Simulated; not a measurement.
CH4ClNSi can be A, `N=C([SiH3])Cl`, or B, `Cl[SiH]1CN1`.

Isolated molecules relaxed with PBE0-D4/def2-TZVP; ΔE leaves out vibrations. CCSD(T)/CBS is the MP2 limit (def2-TZVPP, def2-QZVPP) plus CCSD(T) − MP2 in def2-TZVPP, frozen cores. Functionals use def2-TZVPP. Each species was taken in one conformer, which may not be the lowest.

Question: Which is lower in electronic energy at CCSD(T)/CBS, and by how much? (Estimate.)

Answer: the program gave: B, by 114.5 kJ/mol.

Question: Give E(B) − E(A) in kJ/mol with B2PLYP, LDA (SPW92), r2SCAN-D4, CCSD/def2-TZVPP, CCSD(T)/def2-SVP, PBE0-D4, MP2/def2-TZVPP. (Estimate.)

Answer: the program gave: B2PLYP -105.7, LDA (SPW92) -124.9, r2SCAN-D4 -114.1, CCSD/def2-TZVPP -111.0, CCSD(T)/def2-SVP -77.5, PBE0-D4 -120.8, MP2/def2-TZVPP -121.5. None reverses the order clearly.

Question: Does the order hold for the free energy at 298.15 K (harmonic terms from PBE0-D4)? (An estimate is asked.)

Answer: The calculation gave: Yes: G(B) − G(A) = -95.6 kJ/mol, for one conformer each.

Largest T1 diagnostic: 0.013.

From r2SCAN to r2SCAN0 (25 % exact exchange), in def2-TZVPP and without D4, E(B) − E(A) moves by −12.4 kJ/mol. In def2-TZVPP, CCSD(T) changes the Hartree–Fock value by −4.0 kJ/mol (the triples alone add +4.5 kJ/mol) and MP2 changes it by −19.1 kJ/mol.

Wall-clock times of runs on species here (8 atoms): CCSD(T)/def2-SVP single point (2 runs), 2.9 to 5 s each; PBE0-D4/def2-TZVP vibrational analysis (2 runs), 2.3 to 4.1 min each. They ran on 2 threads of Intel Xeon Platinum 8259CL or Intel Xeon at 2.5 GHz. The hosts were shared, so the times are rough. The program was a development build.
